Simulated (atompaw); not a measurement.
## Building the PAW (atompaw) potential for N (LDA (PW92), scalar-relativistic).

- Element: N (Z = 7)
- Generator: atompaw 4.2.0.5
- Type: PAW
- Functional: LDA (PW92)
- Relativity: scalar-relativistic
- Frozen core: [He]
- Valence charge: 5
- Reference configuration: 2s2 2p2.5 (charge +0.5)
- Partial waves: 2s (bound): rc 1.15 bohr; 2s channel at -0.2 Ry: rc 1.90 bohr; 2p (bound): rc 1.90 bohr; 2p channel at 0.25 Ry: rc 1.90 bohr; 3d channel at -0.2 Ry: rc 1.90 bohr
- Local potential: bessel scheme, radius 1.55 bohr
- Core correction: smooth core density matched at 1.80 bohr
- Augmentation charge: besselshape compensation charge, radius 1.45 bohr; PAW radius 1.90 bohr; waves and projectors: custom polynom2 7 10 vanderbiltortho

All-electron outer shells of the reference configuration (LDA (PW92), scalar-relativistic, ld1.x):

```json
{"shell": "2s", "level (eV)": "-24.94", "outermost node (bohr)": "0.32", "outermost maximum (bohr)": "1.00"}
{"shell": "2p", "level (eV)": "-13.58", "outermost node (bohr)": "–", "outermost maximum (bohr)": "0.94"}
```

What the tests gave:

| Quantity | Value |
| --- | --- |
| Cutoffs needed | 18 Ry and 21 Ry (the cutoffs (Ry, on a coarse ladder) from which the occupation-weighted sum of valence levels, in a spherical-Bessel basis at the reference potential, stays within 10 and 1 mRy of its value at 400 Ry) |
| Ghost test | no extra level below or beside the all-electron valence levels (s, p, d, f tested) (spherical-Bessel basis up to 400 Ry, 20 bohr box) |
| Lowest eigenvalue of the overlap operator | 0.78 (s channel) |
| Overlap eigenvalues printed by atompaw (projector basis) | 0.176, 0.522, 5.96, 20.2, 59.1 |
| Share of each valence orbital outside the PAW sphere | 2s 14 %, 2p 20 % |

Generation and tests took about 0.84 s on one core of a shared server CPU.
